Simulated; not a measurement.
Computed with frozen-core CCSD(T)/cc-pVTZ // PBE0-D3(BJ)/def2-TZVP. The geometry is that of the parent before the electron was removed.

Input:
```yaml
crystal:
  periodic: [false, false, false]
  atoms:
    - { symbol: Al, position_ang: [-0.000001, -0.000004, -0.000178] }
    - { symbol: H, position_ang: [1.583109, -0.092191, -0.000535] }
    - { symbol: H, position_ang: [-0.871409, -1.324916, 0.00028] }
    - { symbol: H, position_ang: [-0.711701, 1.417112, 0.000433] }
basis:
  gaussian: { orbitals: cc-pVTZ }
correlation:
  method: ccsd_t
total_charge: 1
magnetization:
  spin_polarized: true
  initial_magnetization: 1
```

Output:

```
WARN dft: RAYON_NUM_THREADS=2 ignored (pool sized by the plan → 2); use --threads N
Functional definition: HF
442 factors; integrals over basis functions are off by at most 1.3e-3 eV
mean field evaluation 1: about -6618.2621 eV, gradient 7.9e0 eV
mean field evaluation 2: about -6618.2677 eV, gradient 7.9e0 eV
mean field evaluation 4: about -6619.1845 eV, gradient 1.2e0 eV
mean field evaluation 8: about -6619.2209 eV, gradient 3.0e-1 eV
mean field evaluation 16: about -6619.2234 eV, gradient 2.1e-4 eV
mean field evaluation 32: about -6619.2203 eV, gradient 2.1e-2 eV
mean field evaluation 64: about -6619.1477 eV, gradient 1.8e0 eV
mean field evaluation 96: about -6619.1497 eV, gradient 1.0e0 eV
mean field evaluation 128: about -6619.2168 eV, gradient 2.8e-2 eV
mean field evaluation 160: about -6619.2140 eV, gradient 3.2e-1 eV
mean field -6619.22338811 eV, -243.2519728422 hartree, gradient 4.5e-8 eV, S^2 0.844256; 8 other end points of the search recorded, 0 dependent functions left out
determinant -6619.22338811 eV, -243.2519728422 hartree, with singles and doubles -6621.77276723 eV, -243.3456607969 hartree
determinant -6619.22337480 eV, -243.2519723532 hartree, with singles and doubles -6621.77275377 eV, -243.3456603023 hartree
determinant -6619.22336208 eV, -243.2519718855 hartree, with singles and doubles -6621.77273942 eV, -243.3456597750 hartree
determinant -6619.21658468 eV, -243.2517228208 hartree, with singles and doubles -6621.74927712 eV, -243.3447975513 hartree
determinant -6619.21657042 eV, -243.2517222967 hartree, with singles and doubles -6621.74925730 eV, -243.3447968230 hartree
determinant -6619.21655697 eV, -243.2517218024 hartree, with singles and doubles -6621.74925173 eV, -243.3447966182 hartree
determinant -6619.22338811 eV, -243.2519728422 hartree, with singles and doubles -6621.68582938 eV, -243.3424658898 hartree
determinant -6619.22337480 eV, -243.2519723532 hartree, with singles and doubles -6621.68581573 eV, -243.3424653883 hartree
determinant -6619.22336208 eV, -243.2519718855 hartree, with singles and doubles -6621.68580346 eV, -243.3424649373 hartree
determinant -6619.21658468 eV, -243.2517228208 hartree, with singles and doubles -6621.67402652 eV, -243.3420321427 hartree
determinant -6619.21657042 eV, -243.2517222967 hartree, with singles and doubles -6621.67401209 eV, -243.3420316124 hartree
determinant -6619.21655697 eV, -243.2517218024 hartree, with singles and doubles -6621.67400044 eV, -243.3420311844 hartree
5 core orbitals not correlated
reference -6619.22338811 eV, -243.2519728422 hartree; 3, 2 occupied and 68, 69 virtual orbitals, 442 factors
second order -1.79084409 eV of doubles, -0.00000000 eV of singles
cycle   1  -2.46244188 eV  change   -6.0e-7 eV  update   2.6e-6
perturbative correction -0.04351052 eV, -0.0015989822 hartree
Total energy: -6621.72934051 eV, -243.3440648942 hartree
```

Cost: around 24 core-seconds (rough).
